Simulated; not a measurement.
The radon ion Rn39+, 47 electrons, occupied as [Kr] 4d10 4f1.

Method: scalar-relativistic Kohn-Sham, PBE, spin-polarised, spherical densities, finite nucleus; open shells are filled with parallel spins first (spin-orbit coupling, left out, can overturn this in heavy ions); Fermi nuclear charge, rms radius 5.6915 fm; computed with a radial shooting solver on a logarithmic mesh with Libxc functionals.

Energy parts (eV):
| part | energy |
|---|---|
| total | -616531.07 |
| kinetic | 709938.33 |
| electron-nucleus | -1467412.25 |
| Hartree | 150544.44 |
| exchange-correlation | -9601.59 |

Orbitals (lengths in bohr, moments of r in powers of bohr; r(90%) holds 90 % of the orbital's charge):
orbital	occ.	eigenvalue (eV)	r(90%)
1s up	1	-100175.5	0.0277
1s down	1	-100175.5	0.0277
2s up	1	-19575.86	0.0986
2s down	1	-19575.80	0.0986
2p up	3	-16853.06	0.0948
2p down	3	-16853.00	0.0948
3s up	1	-6018.778	0.238
3s down	1	-6017.100	0.238
3p up	3	-5246.248	0.246
3p down	3	-5244.512	0.246
3d up	5	-4512.096	0.231
3d down	5	-4510.773	0.231
4s up	1	-2515.285	0.478
4s down	1	-2513.017	0.478
4p up	3	-2241.770	0.505
4p down	3	-2239.660	0.505
4d up	5	-1955.123	0.518
4d down	5	-1953.000	0.519
4f up	1	-1672.038	0.496
4f down	0	-1669.481	0.497
5s up	0	-1356.962	0.834
5s down	0	-1355.950	0.834
5p up	0	-1240.970	0.882
5p down	0	-1240.050	0.882

The highest occupied level is 4f up at -1672.0 eV. For comparison, the ionisation energy in NIST's Atomic Spectra Database is 1720 eV (theoretical). In exact Kohn-Sham theory the highest level is minus the ionisation energy, but local and semilocal functionals leave it too shallow, through self-interaction and a potential that decays too fast; potentials with the right tail come closer. Spin moment in Bohr magnetons: 1. The electron density at the nucleus is 4.091e+06 e/bohr^3 (large components only). The density falls to 0.001 e/bohr^3 at r = 1.01 bohr. The spin density at the nucleus is -12.42 e/bohr^3 (1s 0.04, 2s -3.04, 3s -30.91, 4s 21.49). Summed over all electrons, <r^2> = 3.214 bohr^2, which gives a Langevin (diamagnetic) susceptibility term of -2.55 x 10^-6 cm^3/mol.

Time and hardware: the run behind this took 0.2 s of wall time on one thread (processor not recorded).
